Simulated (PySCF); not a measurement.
Structure from NMR data

An unknown has the formula C$_{8}$H$_{14}$Si. Its calculated NMR data are:

1H NMR (300 MHz, computed): δ 6.78 (m, 1H), 6.51 (m, 1H), 6.37 (m, 1H), 6.26 (m, 1H), 6.18 (d, 1H), 5.35 (m, 1H), 5.25 (m, 1H), 4.44 (m, 2H), 1.99 (s, 3H), 1.97 (t, 2H).

13C{1H} NMR (computed): δ 145.1 (C), 142.7 (CH2), 142.2 (CH), 141.5 (CH), 132.4 (CH), 120.6 (CH2), 28.8 (CH3), 21.5 (CH2).

One averaged value for each set of equivalent atoms, single conformer, no solvent model, no relativistic terms. NMR shieldings at PBE0/pcSseg-1/GIAO; GFN2-xTB geometry; PySCF.

Referencing at the same level of theory: 1H, 13C against TMS.

Task: Choose the structure that fits.
A. C=C[C@@H]1[SiH2]C[C@H]1C(=C)C
B. C#CC/C([SiH3])=C/CCC
C. CC1=C[C@@H]1[C@@]1(C)CC[SiH2]1
D. C=C[SiH2]C1=C(CC)CC1
E. C=C/C=C(/C)C[SiH2]C=C

Result: E. 

- The formula gives 3 degrees of unsaturation (no ring in the answer).
- 8 carbon signals for 8 carbons: no two carbons are equivalent.
- Carbon types of the structure: 1 × C, 3 × CH, 3 × CH2, 1 × CH3, leaving 2 H on heteroatoms.
- δC 145.1: fully substituted alkene carbon; as expected for a trigonal carbon in a double bond.
- δC 142.7, 120.6: terminal =CH2 carbon; as expected for a trigonal carbon in a double bond.
- δC 142.2, 141.5, 132.4: alkene CH; as expected for a trigonal carbon in a double bond.
- δH 6.78, 6.51, 6.18: hydrogen on an alkene CH; a vinylic proton, deshielded by the sp2 carbon and the C=C anisotropy.
- δH 6.37, 6.26, 5.35, 5.25: hydrogen on a terminal =CH2 carbon; olefinic region.

The others: CC1=C[C@@H]1[C@@]1(C)CC[SiH2]1 has carbons computed at 139.6, 118.3, 46.7, 36.6, 32.8, 29.1, 15.7, 0.8, with a different DEPT pattern; C=C[SiH2]C1=C(CC)CC1 would give 8 signals for carbon-bound and other non-exchanging H, not 10; C=C[C@@H]1[SiH2]C[C@H]1C(=C)C would give 12 signals for carbon-bound and other non-exchanging H, not 10; C#CC/C([SiH3])=C/CCC would give 7 signals for carbon-bound and other non-exchanging H, not 10.

Shifts are as computed. Against solution values, carbons near 30 ppm lie about +3 ppm off and those near 130 ppm about +5 ppm. Of 1211 compounds with measured shifts, 218 miss one by over three times the rms of a fit or turn the order of signals round; such compounds aren't used in these exercises. No couplings were computed; multiplicities are counted from neighbouring protons, with m where these are inequivalent, close in shift, in a saturated or five-membered ring or joined by F or P, and br s for small geminal =CH2 splittings.

Cost: 5 timed runs behind this (PBE0/pcSseg-1 NMR shielding; inputs of 23 atoms) took 37 s to 2.4 min of wall time each (median 45 s), on one thread of Intel Xeon 6975P-C or Intel Xeon at 2.5 GHz. The hosts were shared, so the times are rough.
